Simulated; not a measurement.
Two members of one family (Series AlCl2X), computed with an electronic-structure code in the gas phase. The two geometries come from different levels. Binding counts from free atoms in the multiplicity of their measured ground term, without zero-point energy. A dash marks a value that wasn't run or was left out as unsound. The structures are stationary points that may keep the symmetry of their start. Remarks come from the PBE and PBE0 runs and from stability tests at other levels; not every state was tested. HOMO above LUMO (over both spins in singlets and doublets, within one spin in higher multiplets; at PBE or PBE0), or a gap under 0.15 eV within one spin, warns that the state may not be the lowest or that an electron is smeared out.

First: AlCl2(CN) (singlet, charge 0, r2SCAN-D4/def2-SVP geometry).

```xyz
5

Al   -0.173   -0.447   -0.357
Cl   -0.397   -0.082   -2.390
Cl   -0.530   -2.317    0.471
C     0.381    0.987    0.789
N     0.719    1.859    1.487
```

```
                level  HOMO (eV)  LUMO (eV)  gap (eV)  vertical IE (eV)  vertical triplet (eV)  binding per atom (eV)
LDA (SPW92)/def2-TZVP      -8.62      -3.47      5.15                 –                      –                   4.87
     PBE-D4/def2-TZVP      -8.45      -3.18      5.27             11.30                   5.24                   4.41
  r2SCAN-D4/def2-TZVP      -8.81      -2.96      5.85             11.55                   5.23                   4.28
     PBE0-D4/def2-SVP      -9.74      -2.26      7.48                 –                      –                   4.28
    PBE0-D4/def2-TZVP      -9.87      -2.38      7.49             11.87                   5.30                   4.26
```

Remarks: gap within one spin near zero at PBE or PBE0 (+1 doublet), gap within one spin near zero at PBE or PBE0 (triplet).

Second: AlCl2(OH) (singlet, charge 0, PBE0-D4/def2-TZVP geometry).

Cartesian coordinates in Å:
```
Al 0.1819 0.0056 0.3458
Cl 1.0674 -1.2617 1.7219
Cl 0.1170 2.0528 0.7091
O -0.4710 -0.6595 -1.0485
H -0.8953 -0.1372 -1.7283
```

Question: What does the change do? Estimate second minus first.

Answer: 
| level | Δ HOMO (eV) | Δ LUMO (eV) | Δ gap (eV) | Δ vertical IE (eV) | Δ vertical triplet (eV) | Δ binding per atom (eV) |
| --- | --- | --- | --- | --- | --- | --- |
| LDA (SPW92)/def2-TZVP | 0.62 | 1.37 | 0.75 | – | – | -0.68 |
| PBE-D4/def2-TZVP | 0.60 | 1.36 | 0.76 | -0.39 | 0.70 | -0.67 |
| r2SCAN-D4/def2-TZVP | 0.58 | 1.62 | 1.03 | -0.36 | 1.16 | -0.53 |
| PBE0-D4/def2-SVP | 0.62 | 1.51 | 0.89 | – | – | -0.64 |
| PBE0-D4/def2-TZVP | 0.56 | 1.41 | 0.85 | -0.38 | – | -0.60 |

Remarks: gap within one spin near zero at PBE or PBE0 (+1 doublet), gap within one spin near zero at PBE or PBE0 (triplet).

Timing: 24 timed runs behind this (inputs of 5 atoms) took 0.7 to 25 s of wall time each (median 5.2 s), on 4 threads of Arm Neoverse V1 or Intel Xeon Platinum 8375C. Among them: PBE0-D4/def2-SVP single point (2 runs), 0.75 to 0.9 s each; PBE-D4/def2-TZVP single point (6 runs), 1.1 to 9 s each; PBE0-D4/def2-TZVP single point (6 runs), 1.3 to 11 s each; r2SCAN-D4/def2-SVP relaxation, 7.5 s; r2SCAN-D4/def2-TZVP single point (6 runs), 1.6 to 17 s each; PBE0-D4/def2-TZVP relaxation, 25 s. Launch command: `dft run in.yaml --threads 4 --pin off --events-out ev --progress --plain --max-ram 3916MiB`. The times give a sense of scale, and aren't a controlled comparison. The hosts were shared, and the program was a development build.
